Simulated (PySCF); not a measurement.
C7H9O2 (doublet state).
Geometry (GFN2-xTB, Å), atoms numbered from 1 in this order:
```
atom  x, y, z in Å
C1     3.1410   -0.2856   -0.8683
O2     2.2760    0.6683   -0.4741
C3     0.9922    0.4026   -0.2195
C4     0.1443    1.3864    0.1490
C5    -1.2490    1.0600    0.4862
C6    -1.5105   -0.0583    1.4759
C7    -1.7314   -0.2870    0.0165
C8    -0.7279   -1.1035   -0.7681
O9     0.6109   -0.9066   -0.3486
H10    4.1423    0.0597   -1.0092
H11    2.8320   -1.3031   -0.9873
H12    0.4986    2.3981    0.2174
H13   -1.9369    1.8945    0.4842
H14   -2.3729    0.0164    2.1202
H15   -0.6516   -0.5231    1.9349
H16   -2.7454   -0.3852   -0.3478
H17   -0.8178   -0.8513   -1.8365
H18   -0.9027   -2.1759   -0.6432
```

The hyperfine couplings belong to this conformer and change with its torsions.

The species is `[CH2]OC1=C[C@@H]2C[C@@H]2CO1` [radical].

Method used: UKS B3LYP, pcH-1 on C H O, non-relativistic, mean-field spin-orbit, GIAO in PySCF. Isolated species at its GFN2-xTB geometry (one conformer only). GFN2-xTB frequencies show an imaginary mode (88i cm⁻¹), so this geometry is no minimum at that level. A GFN2-xTB geometry isn't a minimum of the functional, and hyperfine couplings can be far from their values at a DFT geometry. Stability of the SCF solution: not tested.

Problem. The isotropic 17O couplings are -17.4, +2.9 MHz. Assign them to O2; O9.

Solution. 
| site | a_iso (MHz) | ρ(0) (bohr⁻³) | position | distance from C1 (Å) | spin population | largest \|T\| (MHz) |
| --- | --- | --- | --- | --- | --- | --- |
| O2 | -17.4 | +0.0287 | 1 bond from C1 | 1.35 | +0.09 | 55.9 |
| O9 | +2.9 | -0.0047 | 3 bonds from C1 | 2.66 | 0.00 | 3.1 |

ρ(0) is the spin density at the nucleus and T the dipolar tensor. The largest Mulliken spin populations are on C1 (+0.93), C4 (+0.15), O2 (+0.09) and C3 (-0.07). The positive populations add up to 1.18 and the negative ones to -0.18, together 2S = 1. The angles at C1 add up to 360.0°, so it is planar; its axial dipolar tensor and the negative couplings of its protons fit spin in a p orbital normal to that plane.

H10 and H11 aren't averaged: C1 is flat or nearly so (angle sum 360°), and its turn about the short C1–O2 bond (1.35 Å) is taken as slow.

Cost: the PySCF run behind this (18 atoms in its input) needed 88 s on one thread of Arm Neoverse V2, with a peak memory of 1.1 GiB. The host was shared, so the time is rough.
